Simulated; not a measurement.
Isolated molecules relaxed with PBE0-D4/def2-TZVP; ΔE leaves out vibrations. CBS: MP2 limit from def2 TZ/QZ plus the TZ coupled-cluster correction, frozen cores. This one scheme is used for every species. Functionals use def2-TZVPP. def2 core potentials past Kr. For In outer-core shells are correlated without core-valence functions, which leaves a few kJ/mol of doubt a bond. Each species was taken in one conformer, which may not be the lowest.

`CCC[CH](Cl)[InH2]` + NH₃ → `[NH2][InH2]` + `CCCCCl`  (ligand exchange at the In–C bond)

`CCC[CH](Cl)[InH2]`:

Cartesian coordinates in Å:
```
C -1.569 0.220 -0.661
C -1.084 -1.017 0.081
C 0.433 -1.178 0.139
C 1.106 -0.036 0.863
Cl 2.887 -0.374 1.048
In 1.280 1.877 -0.158
H -1.380 1.141 -0.096
H -2.649 0.187 -0.822
H -1.094 0.309 -1.642
H -1.496 -1.905 -0.407
H -1.490 -1.016 1.098
H 0.833 -1.260 -0.878
H 0.669 -2.124 0.641
H 0.736 0.050 1.885
H 1.655 1.788 -1.836
H 1.162 3.338 0.744
```

NH₃:

Z-matrix (Å, degrees):
```
N
H 1 1.013
H 1 1.013 2 107.1
H 1 1.013 2 107.1 3 -114.5
```

`[NH2][InH2]`:

Cartesian coordinates in Å:
```
N -0.851 0.561 0.274
In 0.767 -0.507 -0.247
H -1.624 0.756 -0.340
H -0.991 0.973 1.181
H 1.941 -0.689 0.986
H 0.758 -1.095 -1.855
```

`CCCCCl`:

Z-matrix (Å, degrees):
```
C
C 1 1.518
H 1 1.092 2 111.4
H 1 1.094 2 111.4 3 120.2
H 1 1.093 2 111.1 3 -120.0
C 2 1.519 1 112.5 3 -179.9
H 2 1.094 1 109.9 3 58.3
H 2 1.096 1 109.8 3 -58.2
C 6 1.510 2 114.4 1 179.3
H 6 1.098 2 109.5 1 59.3
H 6 1.095 2 110.1 1 -57.3
Cl 9 1.790 6 112.2 2 65.5
H 9 1.091 6 111.6 2 -53.6
H 9 1.089 6 111.6 2 -175.6
```

| species | B2PLYP energy (Eh) |
| --- | --- |
| `CCC[CH](Cl)[InH2]` | -808.31825 |
| NH₃ | -56.53655 |
| `[NH2][InH2]` | -247.03730 |
| `CCCCCl` | -617.83833 |

Q: Work out ΔE.

A: ΔE = (-247.03730) + (-617.83833) − (-808.31825) − (-56.53655) = -0.02083 Eh = -13.1 kcal/mol. CCSD(T)/CBS gives -9.3 kcal/mol.

Largest T1 diagnostic among the species: 0.016.

Leaving LDA and LC-ωPBE aside and taking each functional with its dispersion term where it has one, the values, not all of them listed here, spread over 3.4 kcal/mol, from B2PLYP to revPBE-D4. LDA lies +1.5 kcal/mol from PBE without D4. In def2-TZVPP, CCSD(T) changes the Hartree–Fock value by +6.2 kcal/mol (the triples alone add +0.9 kcal/mol) and MP2 changes it by +6.7 kcal/mol. The D4 term adds +3.2 kcal/mol with B3LYP and +1.8 kcal/mol with PBE0; it sums over pairs of atoms, weighted by their polarisabilities, and B3LYP, whose exchange is more repulsive, gets the larger term.

B3LYP here is the variant with VWN-RPA as its local correlation; programs differ in this.

Wall times of runs on species here (4 to 16 atoms): revPBE-D4/def2-TZVPP single point (4 runs), 0.56 to 1.6 s each on 2 to 4 threads, plus one NVIDIA H100 GPU for one of the runs; PBE0-D4/def2-TZVPP single point (4 runs), 0.46 to 2.5 s each on 2 to 4 threads, plus one NVIDIA H100 GPU for one of the runs; PBE0-D4/def2-TZVP relaxation (4 runs), 2.4 to 20 s each on 2 to 4 threads, plus one NVIDIA H100 GPU for one of the runs; PBE0-D4/def2-TZVP vibrational analysis (4 runs), 7.5 s to 2.8 min each on 2 to 4 threads, plus one NVIDIA H100 GPU for one of the runs. They ran on AMD EPYC 7R13 or Intel Xeon 6975P-C (where recorded). Some hosts and some GPUs were shared with other jobs. The program was a development build.
